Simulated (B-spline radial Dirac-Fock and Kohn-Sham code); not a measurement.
## Form factor and incoherent scattering function of Cf¹⁵⁺

System: californium as Cf¹⁵⁺, 1s2 2s2 2p6 3s2 3p6 3d10 4s2 4p6 4d10 4f14 5s2 5p6 5d10 5f3 6s2.

Input of the calculation (task.json; shells as n, l, electrons):

```json
{"items": [{
  "Z": 98,
  "q": 15,
  "cfg": [[1, 0, 2], [2, 0, 2], [2, 1, 6], [3, 0, 2], [3, 1, 6], [3, 2, 10], [4, 0, 2], [4, 1, 6], [4, 2, 10], [4, 3, 14], [5, 0, 2], [5, 1, 6], [5, 2, 10], [5, 3, 3], [6, 0, 2]],
  "A": 251,
  "rrms": 5.8435,
  "do": ["scatter"],
  "s": [0.0, 0.09, 0.11, 0.13, 0.16, 0.18, 0.22, 0.26, 0.31, 0.36, 0.43, 0.51, 0.6, 0.72, 0.85, 1.0, 1.19, 1.41, 1.67, 1.98, 2.34, 2.77, 3.28],
  "pz": [0, 0.1, 0.14, 0.21, 0.3, 0.44, 0.63, 0.91, 1.3, 1.9, 2.8, 4.0, 5.8, 8.4, 12.0, 17.0, 25.0, 37.0, 53.0, 76.0, 110.0],
  "hv_scatter": [1000, 2000, 5000, 17479.3, 20000, 50000, 200000, 500000]
}]}
```

Run with: `python xray_run.py task.json out`

Calculated with a radial finite-basis atomic code, using Dirac-Fock orbitals of the configuration average with a finite nucleus. f₀ is the Fourier transform of the spherical electron density, S the Waller-Hartree incoherent function, and s = sin θ/λ.

```csv
s (Å⁻¹),f₀,S
0,83.000,0.000
0.09,81.862,1.081
0.11,81.314,1.583
0.13,80.667,2.158
0.16,79.526,3.135
0.18,78.660,3.843
0.22,76.709,5.348
0.26,74.519,6.906
0.31,71.541,8.848
0.36,68.408,10.735
0.43,63.960,13.273
0.51,59.046,16.075
0.6,53.983,19.144
0.72,48.180,23.061
0.85,43.050,27.008
1,38.287,31.202
1.19,33.417,35.929
1.41,28.748,40.446
1.67,24.147,44.711
1.98,19.875,48.959
2.34,16.506,53.274
2.77,14.086,57.777
3.28,12.209,62.140
```

f₀ starts at the number of electrons, 83, and has fallen to half at s ≈ 0.90 Å⁻¹. The sum of ⟨r²⟩ over the electrons is 19.36 bohr².
